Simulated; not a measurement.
`[SiH3]CC[SiH2][SiH2][GaH2]` + `[GaH3]` → `[SiH3][SiH2][GaH2]` + `[SiH3]C[CH2][GaH2]`  (redistribution)

Gas-phase electronic energies from the program, PBE0-D4/def2-TZVP geometries. CBS: MP2 limit from def2 TZ/QZ plus the TZ coupled-cluster correction, frozen cores. DFT in def2-TZVPP. B3LYP here is the variant with VWN-RPA as its local correlation; programs differ in this. HSE06 is defined as in plane-wave codes. For Ga outer-core shells are correlated without core-valence functions, which leaves a few kJ/mol of doubt a bond. Scalar relativity is left out up to krypton. Each species was taken in one conformer, which may not be the lowest. Close contacts that the SMILES don't draw, and that count in the energies: H···Ga 2.03 Å in `[SiH3]CC[SiH2][SiH2][GaH2]`.

| level | ΔE (kJ/mol) | difference from CCSD(T)/CBS |
| --- | --- | --- |
| LDA (SPW92) | 31.8 | 13.4 |
| revPBE-D4 | 28.5 | 10.1 |
| BLYP-D4 | 24.9 | 6.5 |
| r2SCAN-D4 | 24.4 | 6.0 |
| B97M-V | 29.7 | 11.3 |
| PBE0-D4 | 26.5 | 8.1 |
| B3LYP-D4 | 25.4 | 7.0 |
| r2SCAN0-D4 | 25.3 | 6.9 |
| HSE06-D4 | 25.8 | 7.4 |
| BHLYP-D4 | 26.8 | 8.4 |
| CAM-B3LYP-D4 | 23.9 | 5.5 |
| ωB97M-V | 25.2 | 6.8 |
| B2PLYP | 11.7 | -6.7 |
| PBE-QIDH | 20.0 | 1.6 |
| PBE | 12.3 | -6.1 |
| revPBE | 2.4 | -16.0 |
| BLYP | -0.1 | -18.5 |
| r2SCAN | 20.4 | 2.0 |
| PBE0 | 14.7 | -3.7 |
| B3LYP | 5.2 | -13.2 |
| r2SCANh | 20.4 | 2.0 |
| r2SCAN0 | 20.4 | 2.0 |
| HSE06 | 14.4 | -4.0 |
| BHLYP | 9.3 | -9.1 |
| CAM-B3LYP | 11.2 | -7.2 |
| LC-ωPBE | 17.3 | -1.1 |
| RPA@PBE/def2-TZVPP | 16.7 | -1.7 |
| HF/def2-SVP | 6.0 | -12.4 |
| MP2/def2-SVP | 21.4 | 3.0 |
| CCSD/def2-SVP | 18.2 | -0.2 |
| CCSD(T)/def2-SVP | 20.6 | 2.2 |
| MP2/def2-TZVPP | 20.4 | 2.0 |
| SCS-MP2/def2-TZVPP | 16.0 | -2.4 |
| CCSD(T)/def2-TZVPP | 19.6 | 1.2 |
| HF/def2-QZVPP | 3.0 | -15.4 |
| MP2/def2-QZVPP | 19.9 | 1.5 |
| SCS-MP2/def2-QZVPP | 15.6 | -2.8 |
| HF/CBS(def2) | 3.1 | -15.3 |
| MP2/CBS(def2) | 19.2 | 0.8 |
| CCSD/CBS(def2) | 15.3 | -3.1 |
| CCSD(T)/CBS | 18.4 | 0 |

Largest T1 diagnostic among the species: 0.014.

In def2-TZVPP, CCSD(T) changes the Hartree–Fock value by +17.0 kJ/mol (the triples alone add +3.1 kJ/mol) and MP2 changes it by +17.8 kJ/mol. From BLYP to BHLYP (50 % exact exchange), in def2-TZVPP and without D4, ΔE moves by +9.4 kJ/mol. The D4 term adds +20.3 kJ/mol with B3LYP and +11.8 kJ/mol with PBE0; it sums over pairs of atoms, weighted by their polarisabilities, and B3LYP, whose exchange is more repulsive, gets the larger term.

CCSD(T)/CBS has its own doubt, a few kJ/mol and more with outer-core shells, so smaller differences from it don't rank the levels.

Wall times of runs on species here (4 to 19 atoms): HSE06-D4/def2-TZVPP single point, 1 s on 2 threads; PBE0-D4/def2-TZVPP single point (4 runs), 0.75 to 4.9 s each on 2 to 4 threads, plus one NVIDIA H100 GPU for one of the runs; CCSD(T)/def2-SVP single point (4 runs), 0.65 to 10 s each on 2 to 4 threads, plus one NVIDIA H100 GPU for one of the runs; B3LYP-D4/def2-TZVPP single point (4 runs), 1.1 to 8 s each on 2 to 4 threads, plus one NVIDIA H100 GPU for one of the runs; CCSD(T)/def2-QZVPP single point, 29 s on 2 threads; PBE0-D4/def2-TZVP vibrational analysis (3 runs), 14 s to 3.8 min each on 2 to 4 threads. They ran on various AMD EPYC and Arm Neoverse processors (where recorded). Some hosts and some GPUs were shared, so the times are rough. The program was a development build.
